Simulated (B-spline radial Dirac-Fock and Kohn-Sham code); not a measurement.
## Relativistic shifts of the levels of Am⁶¹⁺

System: the Am⁶¹⁺ ion, configuration [Ar] 3d10 4s2 4p4.

Both columns are ΔSCF binding energies of the configuration average from a radial B-spline solver: non-relativistic Hartree-Fock with a point nucleus, and Dirac-Fock with a finite nucleus and the Coulomb interaction alone, averaged over the two j levels with weights 2j+1.

| shell | Hartree-Fock (eV) | Dirac-Fock (eV) | shift (eV) | shift (%) |
| --- | --- | --- | --- | --- |
| 1s | 111666.7 | 129537.3 | +17870.59 | +16.00 |
| 2s | 22608.7 | 27627.5 | +5018.76 | +22.20 |
| 3s | 8297.3 | 9682.6 | +1385.24 | +16.69 |
| 3d | 7487.9 | 7508.6 | +20.77 | +0.28 |
| 4s | 4156.1 | 4660.5 | +504.47 | +12.14 |
| 4p | 4022.8 | 4243.5 | +220.72 | +5.49 |

Relativity binds 1s, 2s, 3s, 3d, 4s, 4p more strongly, among those listed most of all 2s in relative terms.

Values without a named source are computed, but for edge energies of neutral atoms, which are taken from tables.
